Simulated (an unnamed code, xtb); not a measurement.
# Isomers of C3H5FSSi in order of energy

3 gas-phase structures of C3H5FSSi, from a drawn sample of its isomers (lower ones may exist). Each was relaxed with GFN2-xTB; where two conformers were screened, the lower at r2SCAN-D4/def2-SVP is listed:

A. `C#C[Si@H](F)SC`, a singlet
B. `F[Si@@H]1CC=CS1`, a singlet
C. `F[Si@@H]1C=CSC1`, a singlet

Task: Estimate their order in r2SCAN-D4/def2-SVP energy at these geometries, lowest first.

Result: Calculated order at r2SCAN-D4/def2-SVP: B (0.0), C (14.2), A (36.4) kcal/mol.

Energies above the lowest of each column, in kcal/mol; the last columns are at PBE-D3(BJ)/def2-SVP geometries:

```csv
structure,GFN2-xTB,HF/STO-3G,r2SCAN-D4/def2-SVP,PBE-D3(BJ)/def2-SVP,CCSD(T)/def2-SVP + ΔMP2/def2-TZVPP
B,0.0,0.0,0.0,0.0,0.0
C,21.1,11.3,14.2,14.2,13.9
A,36.7,44.3,36.4,37.4,28.2
```

Every level run on B puts it lowest or level with the lowest. Flexible structures stand in one conformer each, not always the lowest. ΔMP2 is the change of the MP2 energy from the smaller to the larger basis.

Programs: unnamed code, xtb 6.7.1.

Wall-clock times with 11 atoms in the input: unnamed code (15 runs), 0.33 to 25 s each. They ran on 2 threads of Intel Xeon at 2.7 GHz. Each time covers all that its run computed. The hosts were shared, and the unnamed code was a development build.
